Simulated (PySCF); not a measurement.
AlClH2OS, SMILES [OH][Al]([SH])[Cl]. Heavy atoms are numbered as in [Al:1]([Cl:2])([OH:3])[SH:5]. Hydrogens are named by the atom that carries them.

Coordinates come from a B3LYP-D3(BJ)/def2-SVP optimisation. One conformer was computed; it need not be the lowest.

Computed with CAM-B3LYP/def2-TZVPD (PySCF).

Mulliken values depend strongly on the basis, most of all with diffuse functions as here. Atomic charges (e), one atom of each kind:

| atom | IAO | meta-Löwdin | Mulliken |
|---|---|---|---|
| Al1 | 1.07 | 0.98 | 0.48 |
| Cl2 | -0.36 | -0.34 | -0.23 |
| O3 (OH) | -0.84 | -0.79 | -0.43 |
| H on O3 | 0.38 | 0.36 | 0.31 |
| S5 (SH) | -0.36 | -0.33 | -0.29 |
| H on S5 | 0.11 | 0.12 | 0.17 |
